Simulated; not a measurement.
Tuning the range parameter of LC-ωPBE so that −HOMO meets the ionisation energy; basis def2-SVP. System: W(CMe)(NH2)3 (C₂H₉N₃W). The state is a singlet with charge 0. Geometry: r2SCAN-D4/def2-SVP. The ionised state is a doublet.

Geometry of the singlet:

Cartesian coordinates in Å:
```
W 0.600 0.174 -0.388
C -0.834 -0.242 0.539
C -2.037 -0.592 1.317
H -2.861 0.118 1.128
H -2.405 -1.601 1.061
H -1.834 -0.580 2.403
N 1.899 -1.190 0.191
H 2.853 -1.219 -0.175
H 1.773 -1.945 0.858
N 0.982 2.013 0.212
H 1.773 2.547 -0.152
H 0.478 2.578 0.888
N -0.027 0.007 -2.249
H 0.588 0.187 -3.045
H -0.948 -0.254 -2.588
```

In the def2 sets W takes a core potential; there is no spin–orbit coupling. The restricted singlet is unstable towards broken spin symmetry in Hartree–Fock (as tested in another run); at LC-ωPBE (ω = 0.10 bohr⁻¹)/def2-SVP, LC-ωPBE (ω = 0.15 bohr⁻¹)/def2-SVP, LC-ωPBE (ω = 0.20 bohr⁻¹)/def2-SVP, LC-ωPBE (ω = 0.30 bohr⁻¹)/def2-SVP this wasn't settled.

```csv
ω (1/bohr),HOMO (eV),LUMO (eV),vertical IE (eV),HOMO + IE (eV)
0.15,-6.83,1.14,7.71,0.88
0.2,-7.33,1.45,7.78,0.45
0.3,-8.07,1.78,7.87,-0.20
```

Estimate the row for 0.1 bohr⁻¹.


| ω (1/bohr) | HOMO (eV) | LUMO (eV) | vertical IE (eV) | HOMO + IE (eV) |
| --- | --- | --- | --- | --- |
| 0.1 | -6.23 | 0.70 | 7.64 | 1.40 |

Where does the tuning condition hold?

Near ω = 0.27 bohr⁻¹, by linear interpolation.

Run times: 8 timed runs behind this (inputs of 15 atoms) needed 2.8 to 81 s of wall time each (median 8.8 s), on 2 threads of AMD EPYC 7R13. Launch command: `dft run in.yaml --threads 2 --pin off --events-out ev --progress --plain --max-ram 20480MiB --backend cpu`. The hosts were shared with other jobs. The program was a development build.
